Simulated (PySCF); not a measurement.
# `c1(C=S)ccco1`, C5H4OS

Cartesian coordinates in Å; atom numbers follow the order of the lines, from 1:
```xyz
11

S     2.932    1.126    0.595
C     1.953   -0.084    0.112
C     0.526   -0.036    0.063
C    -0.403    0.938    0.371
C    -1.675    0.377    0.109
C    -1.435   -0.897   -0.339
O    -0.125   -1.153   -0.370
H     2.368   -1.051   -0.217
H    -0.159    1.932    0.740
H    -2.649    0.846    0.233
H    -2.092   -1.702   -0.660
```

Level of theory: PySCF 2.14.0, quadratic response CAM-B3LYP/def2-TZVPD first hyperpolarisability, Taylor convention, gas phase. Geometry: PBE0-D3(BJ)/def2-SVP.

Q: Give the tensor of the second harmonic β(−2ω;ω,ω) at 1907 nm in the axes of these coordinates.

A: In au, Taylor convention; rows are the first index (the induced dipole):
|  | xx | yy | zz | xy | xz | yz |
| --- | --- | --- | --- | --- | --- | --- |
| x | -1342.5 | -27.1 | -46.9 | -244.0 | -147.5 | -5.7 |
| y | -249.5 | -64.9 | -30.6 | -27.3 | -7.5 | +0.1 |
| z | -149.7 | -0.5 | -40.7 | -7.3 | -43.2 | -28.8 |

Norm of βᵢ = ⅓ Σⱼ (βᵢⱼⱼ + βⱼᵢⱼ + βⱼⱼᵢ): 1466.8 au, hyper-Rayleigh value 600.9 au.

Timing: the PySCF run behind this (11 atoms in its input) took 57 s on one thread of Arm Neoverse V1, with a peak memory of 1.2 GiB. The host was shared, so the time is rough.
